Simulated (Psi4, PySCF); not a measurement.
Approach curve of the dimer C2H6 ··· CH3F (SMILES CC and CF). Monomers: optimised at B3LYP-D3(BJ) (def2-TZVP), held rigid. Orientation: lowest of the rigid-body minima from ten starts at GFN2-xTB. R is the distance of the centres of mass, along which the second monomer moves.

Geometry at R = 3.83 Å (first 8 atoms: monomer A):
```
13

C      0.7602     0.0511     0.0429
C     -0.7602    -0.0511    -0.0429
H      1.0764     0.4719     0.9994
H      1.1603     0.6903    -0.7466
H      1.2301    -0.9294    -0.0571
H     -1.1603    -0.6903     0.7466
H     -1.2301     0.9293     0.0572
H     -1.0764    -0.4718    -0.9995
C      0.2398    -3.5994    -1.2969
F      1.4856    -3.5794    -0.6820
H      0.2547    -2.9132    -2.1447
H     -0.5142    -3.2860    -0.5736
H      0.0328    -4.6142    -1.6391
```

RKS-B3LYP/6-31G* = PySCF with restricted B3LYP/6-31G*, spherical d, no counterpoise correction; RHF/3-21G = restricted Hartree-Fock/3-21G, no counterpoise correction in PySCF; SAPT0/jun-cc-pVDZ, frozen core (Psi4); revPBE-D3(BJ)/def2-TZVP, counterpoise-corrected (Psi4); MP2/aug-cc-pVDZ = DF-MP2/aug-cc-pVDZ, frozen core, counterpoise-corrected in Psi4.

Interaction energies in kJ/mol (negative: bound); R is the distance of the centres of mass, d the H5···F10 distance.

| R / Å | d / Å | RKS-B3LYP/6-31G* | RHF/3-21G | SAPT0/jun-cc-pVDZ | revPBE-D3(BJ)/def2-TZVP | MP2/aug-cc-pVDZ |
|---|---|---|---|---|---|---|
| 3.20 | 2.11 | 3.01 | -1.01 | 8.18 | 7.23 | 6.59 |
| 3.43 | 2.34 | -3.55 | -6.86 | 0.88 | -0.98 | -0.82 |
| 3.62 | 2.53 | -4.95 | -7.04 | -1.36 | -3.66 | -2.91 |
| 3.83 | 2.73 | -4.57 | -5.40 | -2.11 | -4.56 | -3.40 |
| 3.99 | 2.89 | -3.72 | -3.94 | -2.13 | -4.54 | -3.22 |
| 4.26 | 3.16 | -2.14 | -2.04 | -1.80 | -3.91 | -2.59 |
| 4.49 | 3.39 | -1.12 | -1.11 | -1.44 | -3.20 | -2.03 |
| 4.80 | 3.70 | -0.36 | -0.51 | -1.02 | -2.31 | -1.41 |
| 5.31 | 4.20 | -0.02 | -0.18 | -0.57 | -1.25 | -0.77 |
| 6.04 | 4.93 | 0.00 | -0.06 | -0.25 | -0.50 | -0.34 |
| 7.00 | 5.89 | 0.01 | -0.02 | -0.10 | -0.17 | -0.13 |
| 8.35 | 7.24 | 0.02 | -0.01 | -0.03 | -0.05 | -0.04 |

Lowest grid point: RKS-B3LYP/6-31G* -4.95 kJ/mol at R = 3.62 Å; RHF/3-21G -7.04 kJ/mol at R = 3.62 Å; SAPT0/jun-cc-pVDZ -2.13 kJ/mol at R = 3.99 Å; revPBE-D3(BJ)/def2-TZVP -4.56 kJ/mol at R = 3.83 Å; MP2/aug-cc-pVDZ -3.40 kJ/mol at R = 3.83 Å.
